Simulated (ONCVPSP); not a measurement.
# Debugging a pseudopotential input (strontium (Sr), ONCVPSP 4.0.1)

Command:

```bash
oncvpsp.x < Sr.dat > Sr.out
```

Input:

```
# ATOM AND REFERENCE CONFIGURATION
# atsym  z   nc   nv     iexc    psfile
  Sr 38.00    8    1        4      upf
#
#   n    l    f
    1    0    2.00
    2    0    2.00
    2    1    6.00
    3    0    2.00
    3    1    6.00
    3    2   10.00
    4    0    2.00
    4    1    6.00
    5    0    2.00
#
# PSEUDOPOTENTIAL AND OPTIMIZATION
# lmax
    2
#
#   l,   rc,      ep,       ncon, nbas, qcut
    0    3.60    0.00    3    7    1.90
    1    3.80    0.21    4    9    2.20
    2    2.90    0.05    5    8    2.90
#
# LOCAL POTENTIAL
# lloc, lpopt,  rc(5),   dvloc0
    4    5    2.30    4.00
#
# VANDERBILT-KLEINMAN-BYLANDER PROJECTORs
# l, nproj, debl
    0    2    3.30
    1    2    3.30
    2    2    0.40
#
# MODEL CORE CHARGE
# icmod, fcfact, rcfact
    1    0.45    0.00
#
# LOG DERIVATIVE ANALYSIS
# epsh1, epsh2, depsh
   -2.00    5.00    0.02
#
# OUTPUT GRID
# rlmax, drl
    6.00    0.00
#
# TEST CONFIGURATIONS
# ncnf
    4
# nvcnf
#   n    l    f
    1
    5    0    1.00
#
    1
    5    0    1.50
#
    2
    5    0    1.00
    5    1    1.00
#
    2
    5    0    0.00
    5    1    1.00
#
```

This is an input that runs to its end, with one change: drl set to zero. The unchanged file is no sound one. Note: no bound ghost flagged; GHOST(+) flagged for s at 96.5 eV.

Question: How does the run end?

Answer: The program refuses the input: "test_data: must have drl > 0.0".

```
ONCVPSP  (Optimized Norm-Conservinng Vanderbilt PSeudopotential)
scalar-relativistic version 4.0.1

test_data: must have drl > 0.0
ERROR: test_data found   1 ERROR; stopping
```
